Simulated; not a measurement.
Ideal-gas functions of C$_{2}$H$_{3}$ClF$_{2}$Si, SMILES `C=C[Si](F)(F)Cl` at 500 K and 1 bar, from a frequency run at PBE0-D4/def2-TZVP.

Molar mass 128.58 g/mol, point group C1 (symmetry number 1), electronic degeneracy 1, moments of inertia 166.356, 291.394, 328.697 u Å². Harmonic wavenumbers (cm⁻¹, unscaled): 71, 154, 177, 226, 292, 322, 392, 524, 589, 734, 908, 964, 1026, 1028, 1042, 1296, 1447, 1675, 3144, 3163, 3231.

Use S(trans) = R[1.5 ln M + 2.5 ln T − 1.1517]; rotational temperatures θ = 24.2544 K / I; S(rot) = R[ln(√π/σ · √(T³/θAθBθC)) + 1.5]; for each mode x = 1.438777 ν̃/T, S = R[x/(eˣ − 1) − ln(1 − e⁻ˣ)] and H = RT x/(eˣ − 1); 1 cm⁻¹ = 0.0119627 kJ/mol; R = 8.31446 J/(mol·K).

Problem. By hand: the entropy, in J/(mol·K).

Solution. Translation 180.2. Rotation: θ = 0.1458, 0.0832, 0.0738 K, giving 123.9. Vibration, mode by mode: 21.53, 15.15, 14.01, 12.04, 10.00, 9.24, 7.74, 5.65, 4.86, 3.49, 2.35, 2.07, 1.80, 1.79, 1.73, 0.96, 0.68, 0.39, 0.01, 0.01, 0.01, in all 115.5. Electronic 0.0. Sum 419.6 J/(mol·K).

Problem. By hand: H − E and G − E in kJ/mol, counted from the electronic energy.

Solution. Zero-point energy ½ × 22405 × 0.0119627 = 134.0; thermal vibration 29.6; translation, rotation and pV give 4 RT = 16.6. H − E = 180.2 kJ/mol, and G − E = 180.2 − 500 × 419.6/1000 = -29.6 kJ/mol.

Vibration gives 28 % of the entropy, 21.5 J/(mol·K) of it from the mode under 150 cm⁻¹: soft modes count most, and the harmonic formula is weakest for them. The sum counts one conformer and one mirror image; others add a mixing term.

Wall times of runs on this molecule (9 atoms): PBE0-D4/def2-TZVP relaxation, 34 s; PBE0-D4/def2-TZVP vibrational analysis, 2.5 min. They ran on 4 threads (processor not recorded). The program was a development build.
